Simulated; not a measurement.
The numbers below are computed, except where a source is named.
Zr I, configuration [Kr] 4d2 5s2.

Level of theory: Dirac Kohn-Sham, PBE, spin-unpolarised, spherical densities, finite nucleus; open shells fill j = l - 1/2 first; Fermi nuclear charge, rms radius 4.2694 fm (a radial shooting solver on a logarithmic mesh with Libxc functionals).

Energy parts (hartree):
| part | energy |
|---|---|
| total | -3598.91980 |
| kinetic | 3719.12663 |
| electron-nucleus | -8685.34672 |
| Hartree | 1481.38230 |
| exchange-correlation | -114.08201 |

Orbitals (lengths in bohr, moments of r in powers of bohr; <r^-3> diverges for s and p1/2):
orbital  occ.  eigenvalue (hartree)      <r>  <r^-3>
1s1/2       2             -654.7511  0.03707       -
2s1/2       2             -90.70318   0.1623       -
2p1/2       2             -83.02884   0.1387       -
2p3/2       4             -79.87364   0.1430    2035
3s1/2       2             -14.86333   0.4583       -
3p1/2       2             -12.00635   0.4549       -
3p3/2       4             -11.50407   0.4654   327.8
3d3/2       4              -6.46811   0.4505   46.45
3d5/2       6              -6.37636   0.4540   44.48
4s1/2       2              -1.99964    1.213       -
4p1/2       2              -1.23469    1.348       -
4p3/2       4              -1.16956    1.379   42.59
5s1/2       2              -0.16263    3.733       -
4d3/2       2              -0.13380    2.286   2.483
4d5/2       0              -0.12909    2.315   2.350
5p1/2       0              -0.05622    5.084       -
5p3/2       0              -0.05265    5.215   2.331

The highest occupied level is 4d3/2 at -3.641 eV. Summed over all electrons, <r^2> = 65.89 bohr^2, which gives a Langevin (diamagnetic) susceptibility term of -52.2 x 10^-6 cm^3/mol.

Run on one thread of a shared host, so times are rough (Arm Neoverse N1): 0.18 s of CPU time, 0.18 s wall, 14 iterations on 2440 mesh points.
